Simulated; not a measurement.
Computed with an electronic-structure code on PBE0-D4/def2-TZVP structures; ΔE is electronic, products minus reactants. CCSD(T)/CBS is the MP2 limit (def2-TZVPP, def2-QZVPP) plus CCSD(T) − MP2 in def2-TZVPP, frozen cores. This one scheme is used for every species. DFT in def2-TZVPP. B3LYP here is the variant with VWN-RPA as its local correlation; programs differ in this. def2 core potentials past Kr. For Sn outer-core shells are correlated without core-valence functions, which leaves a few kJ/mol of doubt a bond. Each species was taken in one conformer, which may not be the lowest.

Reaction (ligand exchange at the Sn–C bond): `C=C=[C](F)[SnH3]` + `C#CN` → `C#C[NH][SnH3]` + `C=C=CF`

```tsv
level	ΔE (kJ/mol)	difference from CCSD(T)/CBS
PBE-D4	-13.0	5.7
r2SCAN-D4	-16.5	2.2
PBE0-D4	-15.0	3.7
B3LYP-D4	-18.8	-0.1
ωB97X-V	-18.2	0.5
ωB97M-V	-16.4	2.3
B2PLYP	-19.0	-0.3
PBE	-13.1	5.6
r2SCAN	-16.6	2.1
HF/def2-TZVPP	-27.6	-8.9
MP2/def2-TZVPP	-17.5	1.2
SCS-MP2/def2-TZVPP	-19.9	-1.2
CCSD/def2-TZVPP	-18.9	-0.2
MP2/def2-QZVPP	-18.6	0.1
HF/CBS(def2)	-29.0	-10.3
MP2/CBS(def2)	-18.7	0.0
CCSD(T)/CBS	-18.7	0
```

Largest T1 diagnostic among the species: 0.014.

In def2-TZVPP, CCSD(T) changes the Hartree–Fock value by +10.1 kJ/mol (the triples alone add +1.5 kJ/mol) and MP2 changes it by +10.1 kJ/mol.

CCSD(T)/CBS has its own doubt, a few kJ/mol and more with outer-core shells, so smaller differences from it don't rank the levels.

Wall times of runs on species here (6 to 10 atoms): PBE-D4/def2-TZVPP single point (4 runs), 0.6 to 3.4 s each on 2 to 4 threads; wB97X-V/def2-TZVPP single point (4 runs), 1.6 to 11 s each on 2 to 4 threads; MP2/def2-QZVPP single point (3 runs), 9 to 23 s each on 2 to 4 threads; CCSD(T)/def2-QZVPP single point, 2.9 min on 2 threads. They ran on AMD EPYC 9R45 or Arm Neoverse V1 (where recorded). Some hosts were shared with other jobs. The program was a development build.
